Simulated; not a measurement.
The lawrencium ion Lr100+, configuration [He] 2s1. All-electron calculation, scalar-relativistic Kohn-Sham, PBE, spin-polarised, spherical densities, finite nucleus; open shells are filled with parallel spins first (spin-orbit coupling, left out, can overturn this in heavy ions); Fermi nuclear charge, rms radius 5.95 fm (estimated from 0.836 A^(1/3) + 0.57 fm). Program: a radial shooting solver on a logarithmic mesh with Libxc functionals.

Radial electron density D(r) = 4 pi r^2 rho(r):

| r (bohr) | D(r) (e/bohr) | spin D(r) |
|---|---|---|
| 0.0009274 | 33.94 | 2.68 |
| 0.001115 | 41.75 | 3.26 |
| 0.00134 | 50.91 | 3.92 |
| 0.001611 | 61.47 | 4.64 |
| 0.001936 | 73.33 | 5.41 |
| 0.002327 | 86.25 | 6.17 |
| 0.002797 | 99.73 | 6.85 |
| 0.003362 | 113.0 | 7.36 |
| 0.004042 | 124.9 | 7.57 |
| 0.004858 | 134.1 | 7.35 |
| 0.005839 | 138.9 | 6.59 |
| 0.007019 | 137.9 | 5.26 |
| 0.008437 | 130.1 | 3.47 |
| 0.01014 | 115.7 | 1.59 |
| 0.01219 | 95.98 | 0.224 |
| 0.01465 | 74.07 | 0.207 |
| 0.01761 | 53.78 | 2.31 |
| 0.02117 | 38.55 | 6.80 |
| 0.02545 | 29.91 | 13.0 |
| 0.03059 | 26.65 | 19.1 |
| 0.03677 | 25.41 | 22.7 |
| 0.0442 | 22.79 | 22.0 |
| 0.05312 | 17.50 | 17.3 |
| 0.06386 | 10.86 | 10.8 |
| 0.07676 | 5.204 | 5.20 |
| 0.09226 | 1.839 | 1.84 |
| 0.1109 | 0.4527 | 0.453 |
| 0.1333 | 0.07261 | 0.0726 |
| 0.1602 | 0.006989 | 0.00699 |

D(r) has 1 maximum, at r = 0.00623 bohr.

The run behind this took 0.06 s (wall time) on one thread (processor not recorded).
